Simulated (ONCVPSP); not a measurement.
**radium ONCV: all-electron and pseudo phase curves**

radium, optimised norm-conserving Vanderbilt (ONCV), made with ONCVPSP 4.0.1 (PBEsol, non-relativistic). Core [Xe] 4f14 5d10, reference 6s2 6p6 7s2. Waves: 6s+7s: rc 3.00 bohr, ncon 4, nbas 8, qcut 5 1/bohr, 2 projectors; 6p: rc 3.55 bohr, ncon 4, nbas 8, qcut 4.1 1/bohr, 2 projectors, debl 3.9 Ha; d scattering state at 0.21 Ha: rc 3.30 bohr, ncon 3, nbas 8, qcut 2.9 1/bohr, 2 projectors, debl 3.2 Ha. Local part: polynomial inside 2.00 bohr (lpopt 5, dvloc0 0 Ha). Core correction: Teter function, fcfact 5.25, rcfact 1.2.

In the d channel the program set the typed energies aside and used 0.050, 3.250 Ha.

The phase is arctan(r·R′/R) of the radial function R(r), unwrapped; energies in Ha, scanned from -3 to 5 Ha. A pole is an energy at which the radial function vanishes at the test radius. The pseudo phase is shifted by a multiple of π to meet the all-electron one at the reference energy, and phase errors are pseudo minus all-electron; the curves can meet again beyond the range given. Levels narrower than the energy grid can be missing from the lists of poles. Where the grid stepped over a known ghost or core level, its pole and its step of π were put in at the level’s energy.

A narrow feature of the pseudo curve, probably an extra level, lies near 0.66 Ha in the s channel; the grid steps over it, so the window and error are not given (n/a).

Problem. For each channel, where are the poles, and over which energies does the pseudopotential scatter like the atom?

Solution.

```tsv
channel	radius (bohr)	reference energy (Ha)	poles, all-electron	poles, pseudo	unbroken range about the reference energy with phases within 0.05 rad	phase error 1 Ha above the reference energy (rad)
s	3.04	-0.11	-0.91, 2.05	-0.91, 2.04	n/a	n/a
p	3.60	-0.63	-0.55, 1.44, 4.46	-0.55, 1.33, 4.03, 5.00	below 0.0	-0.180
d	3.35	0.05	-2.82, 0.34, 2.81	0.34, 2.81	-2.8 to 1.2	+0.013
```

Note: no bound ghost flagged; GHOST(+) flagged for s at 19.0 eV, p at 115.1 eV.

Phases in the p channel:

```csv
E (Ha),all-electron,pseudo
-2.98,1.434,1.434
-2.54,1.419,1.419
-2.10,1.397,1.397
-1.66,1.363,1.363
-1.22,1.290,1.290
-0.78,0.644,0.636
-0.34,-1.787,-1.793
0.10,-2.364,-2.474
0.54,-4.281,-4.358
0.98,-4.600,-4.627
1.42,-4.709,-4.729
1.86,-4.795,-4.819
2.30,-4.955,-5.005
2.74,-6.552,-6.760
3.18,-7.642,-7.643
3.62,-7.766,-7.771
4.06,-7.820,-7.866
4.50,-7.857,-10.934
4.94,-7.894,-10.991
```

Time and hardware: the ONCVPSP run behind this took 5 s of wall time on one thread (processor not recorded).
